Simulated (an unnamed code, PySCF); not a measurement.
C₂H₄NO, charge -1, singlet, at a GFN2-xTB geometry (a state made from the parent by changing its charge). Base run: CASSCF(4,5)/6-31G (PySCF).

Input for PySCF:
```python
from pyscf import gto, scf, mcscf
import numpy

mol = gto.M(
    atom='''
C    -1.31620038   -0.37974608    0.14081929
C     0.15805858    0.07018982   -0.02215611
N     0.99850133   -0.90822317    0.14839619
O     0.37584775    1.27700911   -0.28951924
H    -1.86463898   -0.18047273   -0.78112645
H    -1.35704852   -1.44229134    0.36936295
H    -1.78619155    0.18787683    0.94542557
H     1.96043858   -0.56628586    0.03173943
''',
    basis='6-31g',
    charge=-1,
    verbose=3,
)

mf = scf.RHF(mol)
mf.kernel()
mc = mcscf.CASSCF(mf, 5, 4)
mc.fix_spin_(ss=0.0)
mc.kernel()
occ = numpy.linalg.eigvalsh(mc.fcisolver.make_rdm1(mc.ci, mc.ncas, mc.nelecas))[::-1]
ss = mc.fcisolver.spin_square(mc.ci, mc.ncas, mc.nelecas)[0]
print('natural occupations', occ.round(4), ' <S^2>', round(ss, 4))
```

Programs used: unnamed code, PySCF; a row that names a program was run with it.

The base run was repeated with changes; each row names its change, and settings that it needs were set with it.

```json
[
 {"change": "base", "ΔE vs base (mEh)": "0.000", "natural occupations": "1.98 1.95 0.05 0.02 0.00", "<S^2> of the state": "0.00", "outcome": "converged"},
 {"change": "active space = 8 electrons, 7 orbitals", "ΔE vs base (mEh)": "-38.862", "natural occupations": "1.98 1.98 1.97 1.96 0.06 0.03 0.02", "<S^2> of the state": "0.00", "outcome": "converged"},
 {"change": "solver = newton", "ΔE vs base (mEh)": "0.000", "natural occupations": "1.98 1.95 0.05 0.02 0.00", "<S^2> of the state": "0.00", "outcome": "converged"},
 {"change": "state_average = 2 states", "ΔE vs base (mEh)": "…", "natural occupations": "-", "<S^2> of the state": "-", "outcome": "converged"},
 {"change": "start = MP2 natural orbitals", "ΔE vs base (mEh)": "…", "natural occupations": "…", "<S^2> of the state": "0.00", "outcome": "converged"},
 {"change": "active space = 4 electrons, 3 orbitals", "ΔE vs base (mEh)": "-", "natural occupations": "-", "<S^2> of the state": "-", "outcome": "not converged"},
 {"change": "fix_spin_ = off", "ΔE vs base (mEh)": "0.000", "natural occupations": "1.98 1.95 0.05 0.02 0.00", "<S^2> of the state": "0.00", "outcome": "converged"},
 {"change": "code = unnamed", "ΔE vs base (mEh)": "-0.679", "natural occupations": "-", "<S^2> of the state": "-", "outcome": "converged"},
 {"change": "conv_tol = 1e-5", "ΔE vs base (mEh)": "0.005", "natural occupations": "1.98 1.95 0.05 0.02 0.00", "<S^2> of the state": "0.00", "outcome": "converged"},
 {"change": "orbitals = fixed (CASCI); correction = SC-NEVPT2", "ΔE vs base (mEh)": "…", "natural occupations": "…", "<S^2> of the state": "0.00", "outcome": "converged"},
 {"change": "correction = SC-NEVPT2", "ΔE vs base (mEh)": "-352.5", "natural occupations": "1.98 1.95 0.05 0.02 0.00", "<S^2> of the state": "0.00", "outcome": "converged"}
]
```

Fill in the missing entries.


- state_average = 2 states, ΔE vs base (mEh): 8.729
- start = MP2 natural orbitals, ΔE vs base (mEh): -4.833
- start = MP2 natural orbitals, natural occupations: 1.98 1.96 0.04 0.02 0.00
- orbitals = fixed (CASCI); correction = SC-NEVPT2, ΔE vs base (mEh): -362.8
- orbitals = fixed (CASCI); correction = SC-NEVPT2, natural occupations: 2.00 1.99 0.01 0.00 0.00

Active orbitals are taken around the Fermi level unless the row says otherwise; CASSCF can end in different local minima, and two programs can end on different orbitals. State-averaged rows give the lowest state.
